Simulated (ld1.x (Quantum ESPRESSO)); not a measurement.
## Logarithmic derivatives: iodine (I), ultrasoft

ld1.x (Quantum ESPRESSO) 7.5 input, shortened:

```
&input
   title='I', zed=53., rel=1, dft='BP', iswitch=3,
   config='[Kr] 4d10 5s2 5p5 5d-2'
 /
 &inputp
   pseudotype=3, tm=.true., lloc=-1, rcloc=1.55,
   nlcc=.true., new_core_ps=.true.,
   which_augfun='PSQ', rmatch_augfun_nc=.true.
 /
5
5S  1  0   2.00   0.00  1.35  1.70  0.0
5S  1  0   0.00  -0.05  1.35  1.70  0.0
5P  2  1   5.00   0.00  2.20  2.30  0.0
5P  2  1   0.00   0.05  2.20  2.30  0.0
5D  3  2  -2.00   0.20  1.35  1.65  0.0
 &test
   configts(1)='5s2 5p5'
 /
```

The phase is arctan(r·u′/u) with u = r·R(r), unwrapped; energies in Ry, scanned from -3 to 5 Ry. A pole is an energy at which the radial function vanishes at the test radius. The pseudo phase is shifted by a multiple of π to meet the all-electron one at the reference energy, and phase errors are pseudo minus all-electron; the curves can meet again beyond the range given. Levels narrower than the energy grid can be missing from the lists of poles. Where the grid stepped over a known ghost or core level, its pole and its step of π were put in at the level’s energy.

Task: For each channel, where are the poles, and over which energies does the pseudopotential scatter like the atom?

Result:

| channel | radius (bohr) | reference energy (Ry) | poles, all-electron | poles, pseudo | unbroken range about the reference energy with phases within 0.05 rad | phase error 1 Ry above the reference energy (rad) |
| --- | --- | --- | --- | --- | --- | --- |
| s | 2.49 | -1.29 | -0.21 | -2.91, -0.21 | above -2.9 | +0.000 |
| p | 2.49 | -0.53 | 1.21 | 1.21, 4.20 | below 3.3 | -0.000 |
| d | 2.49 | 0.20 | 3.66 | -1.51, 5.00 | -1.1 to 0.8 | +0.106 |

Note: ghost state, extra bound levels that the all-electron valence spectrum of the same l lacks: s at -39.6 eV (d not tested). A true bound ghost makes a file unfit for plane-wave use. Its overlap operator is not positive definite in a basis up to 400 Ry (lowest eigenvalue d -0.22), so the file is unfit for use: the generalised eigenproblem breaks down once the basis is large enough, and its test numbers describe a broken file.

Phases in the p channel:

```json
{"E (Ry)": "-3.00", "all-electron": "1.275", "pseudo": "1.275"}
{"E (Ry)": "-2.76", "all-electron": "1.254", "pseudo": "1.254"}
{"E (Ry)": "-2.52", "all-electron": "1.227", "pseudo": "1.227"}
{"E (Ry)": "-2.28", "all-electron": "1.193", "pseudo": "1.193"}
{"E (Ry)": "-2.04", "all-electron": "1.148", "pseudo": "1.148"}
{"E (Ry)": "-1.80", "all-electron": "1.086", "pseudo": "1.085"}
{"E (Ry)": "-1.56", "all-electron": "0.993", "pseudo": "0.993"}
{"E (Ry)": "-1.32", "all-electron": "0.845", "pseudo": "0.845"}
{"E (Ry)": "-1.08", "all-electron": "0.583", "pseudo": "0.583"}
{"E (Ry)": "-0.84", "all-electron": "0.113", "pseudo": "0.113"}
{"E (Ry)": "-0.60", "all-electron": "-0.496", "pseudo": "-0.496"}
{"E (Ry)": "-0.36", "all-electron": "-0.935", "pseudo": "-0.935"}
{"E (Ry)": "-0.12", "all-electron": "-1.177", "pseudo": "-1.177"}
{"E (Ry)": "0.12", "all-electron": "-1.318", "pseudo": "-1.318"}
{"E (Ry)": "0.36", "all-electron": "-1.407", "pseudo": "-1.407"}
{"E (Ry)": "0.60", "all-electron": "-1.469", "pseudo": "-1.470"}
{"E (Ry)": "0.84", "all-electron": "-1.516", "pseudo": "-1.516"}
{"E (Ry)": "1.08", "all-electron": "-1.553", "pseudo": "-1.553"}
{"E (Ry)": "1.32", "all-electron": "-1.584", "pseudo": "-1.585"}
{"E (Ry)": "1.56", "all-electron": "-1.611", "pseudo": "-1.612"}
{"E (Ry)": "1.80", "all-electron": "-1.635", "pseudo": "-1.637"}
{"E (Ry)": "2.04", "all-electron": "-1.658", "pseudo": "-1.661"}
{"E (Ry)": "2.28", "all-electron": "-1.681", "pseudo": "-1.685"}
{"E (Ry)": "2.52", "all-electron": "-1.704", "pseudo": "-1.710"}
{"E (Ry)": "2.76", "all-electron": "-1.727", "pseudo": "-1.738"}
{"E (Ry)": "3.00", "all-electron": "-1.753", "pseudo": "-1.773"}
{"E (Ry)": "3.24", "all-electron": "-1.782", "pseudo": "-1.821"}
{"E (Ry)": "3.48", "all-electron": "-1.816", "pseudo": "-1.903"}
{"E (Ry)": "3.72", "all-electron": "-1.856", "pseudo": "-2.142"}
{"E (Ry)": "3.96", "all-electron": "-1.907", "pseudo": "-4.073"}
{"E (Ry)": "4.20", "all-electron": "-1.973", "pseudo": "-4.717"}
{"E (Ry)": "4.44", "all-electron": "-2.066", "pseudo": "-4.854"}
{"E (Ry)": "4.68", "all-electron": "-2.203", "pseudo": "-4.939"}
{"E (Ry)": "4.92", "all-electron": "-2.420", "pseudo": "-5.020"}
```

Time and hardware: the calculation behind this took 1.1 s on one thread (processor not recorded).
